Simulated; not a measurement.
Results of a calculation; reference values are marked as such.
Species: Es9+. Configuration: [Rn] 5f4 (the NIST ground configuration). Code: a radial shooting solver on a logarithmic mesh with Libxc functionals. Model: scalar-relativistic Kohn-Sham, r2SCAN, spin-polarised, spherical densities, finite nucleus; open shells are filled with parallel spins first (spin-orbit coupling, left out, can overturn this in heavy ions); meta-GGA in the generalised Kohn-Sham scheme; Fermi nuclear charge, rms radius 5.85 fm (estimated from 0.836 A^(1/3) + 0.57 fm).

Unscreened Slater integrals over Kohn-Sham orbitals (eV). They are taken over the spin-up orbitals. Empty in this configuration: 6d.

F0(5f,5f): 26.746
F2(5f,5f): 13.790
F4(5f,5f): 9.2173
F6(5f,5f): 6.8523
F0(5f,6p): 20.749
F2(5f,6p): 9.0802
G2(5f,6p): 4.7738
G4(5f,6p): 3.8087
F0(5f,6s): 23.045
G3(5f,6s): 6.3827
F0(5f,5d): 29.383
F2(5f,5d): 14.857
F4(5f,5d): 9.8845
G1(5f,5d): 18.260
G3(5f,5d): 11.463
G5(5f,5d): 8.2561
F0(5f,6d): 17.940
F2(5f,6d): 6.6787
F4(5f,6d): 3.6783
G1(5f,6d): 2.6107
G3(5f,6d): 2.4092
G5(5f,6d): 1.9731
F0(6p,6p): 18.178
F2(6p,6p): 10.044
F0(6p,6s): 19.384
G1(6p,6s): 12.293
F0(6p,5d): 21.728
F2(6p,5d): 7.9277
G1(6p,5d): 2.2770
G3(6p,5d): 2.2645
F0(6p,6d): 16.323
F2(6p,6d): 8.5815
G1(6p,6d): 9.9514
G3(6p,6d): 6.4075
F0(6s,6s): 21.039
F0(6s,5d): 24.444
G2(6s,5d): 4.2349
F0(6s,6d): 17.068
G2(6s,6d): 5.7285
F0(5d,5d): 33.111
F2(5d,5d): 17.587
F4(5d,5d): 12.054
F0(5d,6d): 18.595
F2(5d,6d): 5.6223
F4(5d,6d): 2.7569
G0(5d,6d): 1.1209
G2(5d,6d): 1.5031
G4(5d,6d): 1.3226
F0(6d,6d): 15.065
F2(6d,6d): 8.2541
F4(6d,6d): 5.7169

Derived for the open shells (J is the average intra-shell exchange parameter used in DFT+U). 5f: F4/F2 = 0.668, F6/F2 = 0.497, J = (286 F2 + 195 F4 + 250 F6)/6435 = 1.158 eV.

Cost: the calculation behind this took 0.35 s of wall time on one thread (processor not recorded).
